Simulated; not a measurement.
Reactions of ClF$_{2}$HMoOS (`[OH][Mo]([F])([F])(=[S])[Cl]`).

Program: an electronic-structure code. Geometries: PBE0-D4/def2-TZVP. ΔE: electronic, gas phase. CBS: MP2 limit from def2 TZ/QZ plus the TZ coupled-cluster correction, frozen cores. This one scheme is used for every species. Functionals use def2-TZVPP. B3LYP here is the variant with VWN-RPA as its local correlation; programs differ in this. Elements past krypton have def2 core potentials. For Mo, Sc outer-core shells are correlated without core-valence functions, which leaves a few kJ/mol of doubt a bond. Scalar relativity is left out up to krypton. One conformer a species, not always the lowest.

```
                                                                                                     reaction  B3LYP-D4 (kcal/mol)  B2PLYP (kcal/mol)  PBE-D4 (kcal/mol)
 `[OH][Mo]([F])([F])(=[S])[Cl]` + `N[SiH2]S[SiH](N)O` → `[OH][Mo]([OH])([F])([F])=[S]` + `N[SiH2]S[SiH](N)Cl`                  6.6                8.4                6.2
                                  `[OH][Mo]([F])([F])(=[S])[Cl]` + H₂O → `[OH][Mo]([OH])([F])([F])=[S]` + HCl                  4.2                4.9                4.6
`[OH][Mo]([F])([F])(=[S])[Cl]` + `C[O][Sc]([Cl])[Cl]` → `C[O][Mo]([OH])([F])(=[S])[Cl]` + `[F][Sc]([Cl])[Cl]`                -10.5              -10.9              -10.9
                                 `[OH][Mo]([F])([F])(=[S])[Cl]` + HCl → `[OH][Mo]([F])(=[S])([Cl])[Cl]` + H–F                  3.0                1.9                2.7
                                   `[OH][Mo]([F])([F])(=[S])[Cl]` + H–F → `[OH][Mo]([F])([F])([F])=[S]` + HCl                 -2.1               -1.2               -1.9
          `[OH][Mo]([F])([F])(=[S])[Cl]` + `C=C(F)S[SiH3]` → `[OH][Mo]([F])([F])([F])=[S]` + `C=C(Cl)S[SiH3]`                 -3.6               -2.6               -4.2
                                   `[OH][Mo]([F])([F])(=[S])[Cl]` + H–F → `[F][Mo]([F])([F])(=[S])[Cl]` + H₂O                 -5.7               -5.6               -6.1
                                  `[OH][Mo]([F])([F])(=[S])[Cl]` + HCl → `[F][Mo]([F])(=[S])([Cl])[Cl]` + H₂O                 -3.1               -4.0               -3.7
                               `[OH][Mo]([F])([F])(=[S])[Cl]` + CH₃OH → `C[O][Mo]([OH])([F])(=[S])[Cl]` + H–F                 -2.7               -3.2               -2.4
```

Problem. Give the CCSD(T)/CBS values in the same order. (An estimate is asked.)

Solution. Computed: 7.3, 5.5, -11.1, -0.3, 1.1, -3.5, -4.4, -4.9, -5.7 kcal/mol.

Largest T1 diagnostic: 0.025, for `C[O][Mo]([OH])([F])(=[S])[Cl]`.

Wall times of runs on species here (2 to 14 atoms): PBE-D4/def2-TZVPP single point (17 runs), 0.2 to 39 s each on 2 to 8 threads, plus one NVIDIA H100 GPU for 3 of the runs; B3LYP-D4/def2-TZVPP single point (17 runs), 0.25 to 57 s each on 2 to 8 threads, plus one NVIDIA H100 GPU for 3 of the runs; CCSD(T)/def2-TZVPP single point (17 runs), 0.25 s to 8.1 min each on 2 to 8 threads, plus one NVIDIA H100 GPU for 5 of the runs; PBE0-D4/def2-TZVP vibrational analysis (12 runs), 0.8 s to 2.8 min each on 2 to 8 threads, plus one NVIDIA H100 GPU for 2 of the runs. They ran on various AMD EPYC, Arm Neoverse and Intel Xeon processors (where recorded). Some hosts and some GPUs were shared, and the program was a development build.
